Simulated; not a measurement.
A short molecular-dynamics run on CF2NOSi (`O=C=N[Si](F)F`) radical.

```yaml
crystal:
  periodic: [false, false, false]
  atoms:
    - {symbol: O, position_ang: [1.396766, -2.100880, 1.219891]}
    - {symbol: C, position_ang: [0.876340, -1.185195, 0.736898]}
    - {symbol: N, position_ang: [0.373236, -0.206081, 0.255532]}
    - {symbol: Si, position_ang: [-0.850342, 0.522120, -0.663912]}
    - {symbol: F, position_ang: [-0.164850, 1.323015, -1.846562]}
    - {symbol: F, position_ang: [-1.589051, 1.583021, 0.252054]}
basis:
  gaussian: {orbitals: "6-31G*"}
magnetization: {spin_polarized: true, initial_magnetization: 1}
hamiltonian: {xc: {name: revPBE}}
md: {timestep: 2 fs, n_steps: 20, ensemble: nvt_nose_hoover, temperature: 1500, initial_velocities: maxwell_boltzmann, seed: 745}
```

```sh
$ dft run in.yaml --threads 4 --pin off --events-out ev --progress --plain --max-ram 10444MiB
```

```json
{"step": "0", "time (fs)": "0.0", "potential energy (eV)": "-17882.5516", "kinetic (eV)": "0.7756", "T (K)": "1500", "conserved (eV)": "-17881.7761"}
{"step": "1", "time (fs)": "2.0", "potential energy (eV)": "-17882.4641", "kinetic (eV)": "0.6907", "T (K)": "1336", "conserved (eV)": "-17881.7734"}
{"step": "2", "time (fs)": "4.0", "potential energy (eV)": "-17882.3283", "kinetic (eV)": "0.5594", "T (K)": "1082", "conserved (eV)": "-17881.7690"}
{"step": "3", "time (fs)": "6.0", "potential energy (eV)": "-17882.2179", "kinetic (eV)": "0.4537", "T (K)": "877", "conserved (eV)": "-17881.7644"}
{"step": "4", "time (fs)": "8.0", "potential energy (eV)": "-17882.1992", "kinetic (eV)": "0.4346", "T (K)": "841", "conserved (eV)": "-17881.7651"}
{"step": "5", "time (fs)": "10.0", "potential energy (eV)": "-17882.2631", "kinetic (eV)": "0.4943", "T (K)": "956", "conserved (eV)": "-17881.7698"}
{"step": "6", "time (fs)": "12.0", "potential energy (eV)": "-17882.3399", "kinetic (eV)": "0.5689", "T (K)": "1100", "conserved (eV)": "-17881.7727"}
{"step": "7", "time (fs)": "14.0", "potential energy (eV)": "-17882.3768", "kinetic (eV)": "0.6067", "T (K)": "1173", "conserved (eV)": "-17881.7726"}
{"step": "8", "time (fs)": "16.0", "potential energy (eV)": "-17882.3636", "kinetic (eV)": "0.5956", "T (K)": "1152", "conserved (eV)": "-17881.7715"}
{"step": "9", "time (fs)": "18.0", "potential energy (eV)": "-17882.3080", "kinetic (eV)": "0.5419", "T (K)": "1048", "conserved (eV)": "-17881.7708"}
{"step": "10", "time (fs)": "20.0", "potential energy (eV)": "-17882.2176", "kinetic (eV)": "0.4535", "T (K)": "877", "conserved (eV)": "-17881.7698"}
{"step": "11", "time (fs)": "22.0", "potential energy (eV)": "-17882.1072", "kinetic (eV)": "0.3466", "T (K)": "670", "conserved (eV)": "-17881.7672"}
{"step": "12", "time (fs)": "24.0", "potential energy (eV)": "-17882.0151", "kinetic (eV)": "0.2583", "T (K)": "500", "conserved (eV)": "-17881.7643"}
{"step": "13", "time (fs)": "26.0", "potential energy (eV)": "-17881.9831", "kinetic (eV)": "0.2274", "T (K)": "440", "conserved (eV)": "-17881.7641"}
{"step": "14", "time (fs)": "28.0", "potential energy (eV)": "-17882.0152", "kinetic (eV)": "0.2582", "T (K)": "499", "conserved (eV)": "-17881.7663"}
{"step": "15", "time (fs)": "30.0", "potential energy (eV)": "-17882.0794", "kinetic (eV)": "0.3216", "T (K)": "622", "conserved (eV)": "-17881.7685"}
{"step": "16", "time (fs)": "32.0", "potential energy (eV)": "-17882.1433", "kinetic (eV)": "0.3866", "T (K)": "748", "conserved (eV)": "-17881.7692"}
{"step": "17", "time (fs)": "34.0", "potential energy (eV)": "-17882.1982", "kinetic (eV)": "0.4448", "T (K)": "860", "conserved (eV)": "-17881.7681"}
{"step": "18", "time (fs)": "36.0", "potential energy (eV)": "-17882.2594", "kinetic (eV)": "0.5095", "T (K)": "985", "conserved (eV)": "-17881.7676"}
{"step": "19", "time (fs)": "38.0", "potential energy (eV)": "-17882.3357", "kinetic (eV)": "0.5870", "T (K)": "1135", "conserved (eV)": "-17881.7699"}
{"step": "20", "time (fs)": "40.0", "potential energy (eV)": "-17882.3951", "kinetic (eV)": "0.6455", "T (K)": "1248", "conserved (eV)": "-17881.7747"}
```

Velocities are drawn at the set temperature; a run this short doesn't reach equilibrium.

Frames (Å, forces in eV/Å):

```xyz
6
time=0.0 fs
O     1.397   -2.101    1.220    1.338   -2.329    1.237
C     0.876   -1.185    0.737   -0.370    0.537   -0.325
N     0.373   -0.206    0.256   -0.284    1.293   -0.386
Si   -0.850    0.522   -0.664   -0.579   -1.057   -0.264
F    -0.165    1.323   -1.847    0.596    0.659   -1.086
F    -1.589    1.583    0.252   -0.701    0.897    0.824
6
time=2.0 fs
O     1.401   -2.102    1.235    1.170   -2.270    1.190
C     0.866   -1.201    0.734   -0.270    0.723   -0.340
N     0.400   -0.206    0.242   -0.772    1.421   -0.719
Si   -0.852    0.545   -0.681   -0.957   -2.588    1.656
F    -0.172    1.306   -1.831    1.481    1.768   -2.594
F    -1.597    1.577    0.261   -0.653    0.946    0.807
6
time=4.0 fs
O     1.408   -2.108    1.252    0.496   -1.371    0.649
C     0.856   -1.215    0.730    0.220    0.363   -0.008
N     0.425   -0.201    0.227   -0.952    1.121   -0.744
Si   -0.855    0.564   -0.696   -1.574   -3.787    3.441
F    -0.175    1.292   -1.821    2.346    2.783   -4.030
F    -1.606    1.573    0.272   -0.536    0.890    0.692
6
time=6.0 fs
O     1.416   -2.118    1.271   -0.366   -0.187   -0.104
C     0.845   -1.227    0.726    0.777    0.062    0.355
N     0.447   -0.194    0.210   -0.869    0.370   -0.462
Si   -0.860    0.578   -0.707   -1.994   -4.362    4.521
F    -0.174    1.283   -1.818    2.835    3.343   -4.827
F    -1.616    1.571    0.285   -0.384    0.775    0.517
6
time=8.0 fs
O     1.423   -2.128    1.290   -1.098    0.798   -0.779
C     0.838   -1.239    0.723    1.152    0.170    0.510
N     0.467   -0.185    0.191   -0.650   -0.656    0.024
Si   -0.868    0.587   -0.711   -1.838   -4.157    4.482
F    -0.167    1.282   -1.826    2.663    3.207   -4.566
F    -1.627    1.570    0.298   -0.228    0.638    0.329
6
time=10.0 fs
O     1.427   -2.136    1.307   -1.556    1.400   -1.232
C     0.834   -1.251    0.721    1.298    0.588    0.452
N     0.484   -0.178    0.173   -0.453   -1.628    0.527
Si   -0.878    0.589   -0.709   -1.091   -3.337    3.470
F    -0.155    1.287   -1.843    1.885    2.482   -3.370
F    -1.638    1.571    0.312   -0.083    0.497    0.153
6
time=12.0 fs
O     1.428   -2.141    1.321   -1.718    1.610   -1.427
C     0.834   -1.261    0.722    1.260    1.069    0.276
N     0.501   -0.176    0.156   -0.380   -2.264    0.883
Si   -0.890    0.587   -0.702   -0.053   -2.274    2.053
F    -0.139    1.297   -1.867    0.839    1.510   -1.778
F    -1.650    1.573    0.326    0.052    0.349   -0.008
6
time=14.0 fs
O     1.425   -2.142    1.332   -1.617    1.483   -1.376
C     0.838   -1.267    0.723    1.089    1.434    0.070
N     0.517   -0.180    0.141   -0.471   -2.423    1.003
Si   -0.902    0.582   -0.692    0.956   -1.275    0.754
F    -0.121    1.310   -1.894   -0.145    0.597   -0.287
F    -1.662    1.575    0.341    0.188    0.186   -0.163
6
time=16.0 fs
O     1.418   -2.139    1.339   -1.314    1.093   -1.119
C     0.846   -1.269    0.724    0.845    1.566   -0.091
N     0.531   -0.190    0.129   -0.720   -2.069    0.852
Si   -0.913    0.575   -0.682    1.762   -0.473   -0.194
F    -0.103    1.325   -1.922   -0.904   -0.120    0.872
F    -1.673    1.578    0.355    0.331    0.003   -0.321
6
time=18.0 fs
O     1.407   -2.134    1.344   -0.891    0.542   -0.718
C     0.857   -1.266    0.725    0.607    1.377   -0.127
N     0.543   -0.207    0.120   -1.101   -1.227    0.430
Si   -0.921    0.567   -0.671    2.327    0.131   -0.784
F    -0.088    1.339   -1.948   -1.424   -0.630    1.681
F    -1.683    1.580    0.368    0.482   -0.193   -0.482
6
time=20.0 fs
O     1.394   -2.127    1.347   -0.434   -0.055   -0.258
C     0.869   -1.258    0.725    0.442    0.850    0.018
N     0.553   -0.227    0.112   -1.562   -0.010   -0.220
Si   -0.926    0.559   -0.662    2.667    0.580   -1.108
F    -0.075    1.352   -1.971   -1.748   -0.973    2.210
F    -1.693    1.583    0.380    0.636   -0.393   -0.642
6
time=22.0 fs
O     1.381   -2.121    1.349   -0.008   -0.601    0.190
C     0.883   -1.247    0.726    0.335    0.185    0.266
N     0.558   -0.246    0.103   -1.993    1.270   -0.932
Si   -0.928    0.553   -0.654    2.812    0.917   -1.269
F    -0.065    1.362   -1.990   -1.931   -1.191    2.538
F    -1.701    1.584    0.392    0.784   -0.580   -0.793
6
time=24.0 fs
O     1.367   -2.116    1.352    0.355   -1.032    0.573
C     0.898   -1.236    0.727    0.161   -0.191    0.364
N     0.557   -0.263    0.091   -2.204    2.105   -1.390
Si   -0.925    0.547   -0.648    2.783    1.178   -1.348
F    -0.060    1.371   -2.003   -2.016   -1.319    2.727
F    -1.708    1.585    0.401    0.920   -0.741   -0.925
6
time=26.0 fs
O     1.354   -2.113    1.356    0.605   -1.248    0.811
C     0.913   -1.226    0.730   -0.189   -0.001    0.111
N     0.551   -0.273    0.076   -2.009    2.102   -1.302
Si   -0.919    0.543   -0.644    2.587    1.390   -1.404
F    -0.059    1.377   -2.011   -2.031   -1.377    2.816
F    -1.712    1.584    0.409    1.036   -0.865   -1.031
6
time=28.0 fs
O     1.343   -2.114    1.362    0.661   -1.068    0.767
C     0.928   -1.215    0.733   -0.630    0.458   -0.337
N     0.539   -0.278    0.057   -1.386    1.355   -0.675
Si   -0.909    0.541   -0.641    2.216    1.579   -1.470
F    -0.062    1.380   -2.013   -1.992   -1.377    2.823
F    -1.715    1.581    0.414    1.131   -0.946   -1.108
6
time=30.0 fs
O     1.333   -2.117    1.370    0.486   -0.377    0.357
C     0.941   -1.203    0.735   -0.957    0.605   -0.606
N     0.523   -0.279    0.036   -0.498    0.317    0.208
Si   -0.896    0.541   -0.641    1.665    1.755   -1.557
F    -0.068    1.380   -2.009   -1.901   -1.318    2.750
F    -1.715    1.576    0.418    1.204   -0.983   -1.153
6
time=32.0 fs
O     1.324   -2.121    1.379    0.174    0.664   -0.306
C     0.951   -1.189    0.735   -1.077    0.218   -0.522
N     0.506   -0.279    0.016    0.435   -0.613    1.043
Si   -0.881    0.544   -0.643    0.964    1.893   -1.634
F    -0.079    1.378   -2.000   -1.749   -1.189    2.583
F    -1.713    1.569    0.419    1.253   -0.974   -1.165
6
time=34.0 fs
O     1.316   -2.123    1.387   -0.117    1.675   -0.957
C     0.958   -1.175    0.733   -1.045   -0.482   -0.202
N     0.490   -0.281   -0.002    1.218   -1.224    1.639
Si   -0.864    0.549   -0.647    0.186    1.915   -1.624
F    -0.093    1.373   -1.985   -1.516   -0.967    2.284
F    -1.709    1.560    0.417    1.274   -0.916   -1.141
6
time=36.0 fs
O     1.307   -2.121    1.393   -0.269    2.308   -1.358
C     0.961   -1.162    0.731   -0.946   -1.163    0.159
N     0.477   -0.286   -0.015    1.694   -1.423    1.892
Si   -0.847    0.557   -0.653   -0.570    1.697   -1.410
F    -0.111    1.366   -1.966   -1.171   -0.614    1.792
F    -1.701    1.550    0.414    1.261   -0.805   -1.075
6
time=38.0 fs
O     1.298   -2.114    1.395   -0.229    2.368   -1.373
C     0.961   -1.152    0.729   -0.842   -1.581    0.411
N     0.469   -0.296   -0.023    1.771   -1.178    1.759
Si   -0.831    0.567   -0.662   -1.233    1.109   -0.866
F    -0.131    1.358   -1.943   -0.672   -0.080    1.024
F    -1.692    1.537    0.408    1.204   -0.638   -0.955
6
time=40.0 fs
O     1.288   -2.101    1.394    0.022    1.768   -0.933
C     0.958   -1.148    0.728   -0.794   -1.569    0.434
N     0.465   -0.308   -0.026    1.468   -0.540    1.273
Si   -0.817    0.579   -0.671   -1.797    0.075    0.086
F    -0.152    1.350   -1.918    0.009    0.676   -0.092
F    -1.679    1.524    0.400    1.092   -0.411   -0.768
```

Run time 23 s (4 threads of an Arm Neoverse V2 on a shared host); peak host memory 0.15 GiB.
